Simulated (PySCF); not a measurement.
Ionisation energy of Mt⁹⁷⁺ by level of theory

Mt⁹⁷⁺ [Ne] 3s2 (1S) → Mt⁹⁸⁺ [Ne] 3s1 (2S), as a difference of total energies. Calculation: PySCF 2.14, in an even-tempered Gaussian basis (16 s from 43 bohr⁻², ratio 2.5; 13 p from 56 bohr⁻², ratio 2.5; 4 d from 200 bohr⁻², ratio 2.7; 4 f from 300 bohr⁻², ratio 2.7); the spin-free X2C one-electron Hamiltonian (Gaussian nucleus). Correlated levels: outer shells: 1s2 frozen; virtual orbitals above 40 to 60 times the deepest correlated orbital energy dropped. The calculations carry no spin-orbit coupling.

```
                method  ionisation energy (eV)
                   UHF                 18703.2
    MP2 (outer shells)                 18706.1
SCS-MP2 (outer shells)                 18706.2
   CCSD (outer shells)                 18706.1
CCSD(T) (outer shells)                 18706.1
```

How much does correlation contribute at CCSD(T) (outer shells)?

18706.1 − (18703.2) = 2.9 eV, measured against UHF.

Breit and QED terms and the two-electron picture change are absent.

For comparison: 18700 ± 400 eV (theoretical estimate listed by NIST; NIST Atomic Spectra Database, ionization energies).
